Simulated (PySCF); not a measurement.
Electron correlation in Ba (barium, neutral)

[Xe] 6s2, closed-shell 1S. Calculation: PySCF 2.14, in x2c-QZVPPall (16s10p8d5f2g, 139 functions); the spin-free X2C one-electron Hamiltonian (Gaussian nucleus). Frozen: [Xe]; 2 electrons correlated.

With two correlated electrons CCSD is exact within the correlated space (frozen core and kept virtual orbitals).

```tsv
level	correlation energy (mhartree)
CCSD	-24.05
```

Diagnostics: T1 = 0.015, D1 = 0.0218, largest double amplitude 0.097.

Cost of the coupled-cluster step: 14 s of wall time on 1 thread of Neoverse-V2 (shared host), for 2 correlated electrons.

Iterations:

```
CC2 = 0
CCSD nocc = 1, nmo = 112
frozen orbitals [0, 1, 2, 3, 4, 5, 6, 7, 8, 9, 10, 11, 12, 13, 14, 15, 16, 17, 18, 19, 20, 21, 22, 23, 24, 25, 26]
max_cycle = 100
direct = 0
conv_tol = 1e-08
conv_tol_normt = 1e-06
diis_space = 8
diis_start_cycle = 0
Init t2, MP2 energy = -8131.6854698751  E_corr(MP2) -0.0178435192704705
Init E_corr(CCSD) = -0.0178435192756128
cycle = 1  E_corr(CCSD) = -0.0206068049589351  dE = -0.00276328568  norm(t1,t2) = 0.0530597
cycle = 2  E_corr(CCSD) = -0.0224139151914394  dE = -0.00180711023  norm(t1,t2) = 0.0274823
cycle = 3  E_corr(CCSD) = -0.0239753144352558  dE = -0.00156139924  norm(t1,t2) = 0.0142575
cycle = 4  E_corr(CCSD) = -0.0240636204384562  dE = -8.83060032e-05  norm(t1,t2) = 0.00211611
cycle = 5  E_corr(CCSD) = -0.0240471415401792  dE = 1.64788983e-05  norm(t1,t2) = 0.00119567
cycle = 6  E_corr(CCSD) = -0.0240523788189436  dE = -5.23727876e-06  norm(t1,t2) = 0.000441481
cycle = 7  E_corr(CCSD) = -0.0240522908162656  dE = 8.8002678e-08  norm(t1,t2) = 0.000154853
cycle = 8  E_corr(CCSD) = -0.0240513644959427  dE = 9.26320323e-07  norm(t1,t2) = 5.12078e-05
cycle = 9  E_corr(CCSD) = -0.0240523204532588  dE = -9.55957316e-07  norm(t1,t2) = 9.02858e-06
cycle = 10  E_corr(CCSD) = -0.0240520892216143  dE = 2.31231645e-07  norm(t1,t2) = 2.82787e-06
cycle = 11  E_corr(CCSD) = -0.0240520883716512  dE = 8.49963076e-10  norm(t1,t2) = 3.25294e-07
CCSD converged
E(CCSD) = -8131.691678444206  E_corr = -0.0240520883716512
```
